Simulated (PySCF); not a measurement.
**Es⁷⁹⁺: ionisation energy**

Es⁷⁹⁺ [Ar] 3d2 (3F) → Es⁸⁰⁺ [Ar] 3d1 (2D), as a difference of total energies. All numbers are calculated (PySCF 2.14, scalar relativity by spin-free X2C-1e, in an uncontracted even-tempered set (16 s from 29 bohr⁻², ratio 2.5; 13 p from 37 bohr⁻², ratio 2.5; 7 d from 37 bohr⁻², ratio 2.5; 4 f from 130 bohr⁻², ratio 2.7; 3 g from 200 bohr⁻², ratio 2.7)). Correlated levels: outer shells: [Ne] frozen; virtual orbitals above 40 to 60 times the deepest correlated orbital energy dropped. The calculations carry no spin-orbit coupling.

| method | ionisation energy (eV) |
| --- | --- |
| UHF | 10650.7 |
| LDA | 10646.2 |
| PBE | 10648.8 |
| PBE0 | 10649.7 |
| r2SCAN | 10652.5 |
| B97-3 | 10649.5 |
| BHandHLYP | 10651.0 |
| MP2 (outer shells) | 10650.4 |
| SCS-MP2 (outer shells) | 10650.4 |

Spin-orbit coupling is strong in these open shells (close to jj coupling). The scalar numbers leave it out and a first-order estimate fails, so it can dominate the gap to the real levels.

Breit and QED terms and the two-electron picture change are absent.

For comparison: 10810 ± 140 eV (theoretical estimate listed by NIST; NIST Atomic Spectra Database, ionization energies).
